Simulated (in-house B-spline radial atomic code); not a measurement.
The mendelevium ion Md⁵⁺: [Rn] 5f9 8g1 (an excited or competing configuration)

All numbers are computed (Dirac-Hartree-Fock, average of configuration; Fermi nucleus of rms radius 5.89206 fm) with a radial B-spline atomic code at the basis-set limit, not measured.

Screening seen three ways: the hydrogenic charge with the same mean radius, Z_r = [3n² - l(l+1)]/(2<r>), the one with the same energy, Z_e = n√(-2ε), and Slater's rules. Values are occupation-weighted means over j. An effective charge above Z reflects the relativistic contraction of the inner shells.

```csv
shell,electrons,ε (eV),<r> (bohr),Z_r,Z_e,Slater
1s,2,-146760,0.01181,127.00,103.86,100.70
2s,2,-28714,0.04864,123.35,91.88,96.85
2p,6,-23654,0.0465,107.53,83.39,96.85
3s,2,-7617.7,0.1273,106.09,70.99,89.75
3p,6,-6203.6,0.1326,94.30,64.06,89.75
3d,10,-4876.5,0.1232,85.21,56.80,79.85
4s,2,-2156.3,0.2744,87.47,50.36,73.25
4p,6,-1682.6,0.2965,77.56,44.48,73.25
4d,10,-1184.7,0.3094,67.88,37.33,61.85
4f,14,-723.28,0.2994,60.12,29.16,50.45
5s,2,-582.6,0.5592,67.06,32.72,43.35
5p,6,-425.24,0.6266,58.25,27.95,43.35
5d,10,-249.97,0.7251,47.58,21.43,29.85
6s,2,-153.09,1.184,45.62,20.13,15.60
6p,6,-107.34,1.398,37.92,16.85,15.60
5f,9,-97.329,0.9389,33.55,13.37,20.20
8g,1,-7.8119,13.89,6.19,6.06,-
```

The least bound orbital is 8g7/2 at -7.808 eV, and it is also the most diffuse (<r> = 13.9 bohr).

Spin-orbit splittings of the orbital energies (j = l + 1/2 above j = l - 1/2 when positive): 2p 6164 eV, 3p 1467 eV, 3d 277.7 eV, 4p 404.7 eV, 4d 71.82 eV, 4f 19.81 eV, 5p 105.5 eV, 5d 16.16 eV, 6p 21.88 eV, 5f 2.616 eV, 8g -0.006332 eV.

For the 1s electron the small component carries 15.9 % of the norm, the zero-frequency Breit interaction raises the level by 713.1 eV, self-energy by 518.4 eV, and vacuum polarisation lowers it by 149.9 eV.

Time and hardware: the calculation behind this took 5.7 s of wall time on one thread (processor not recorded).
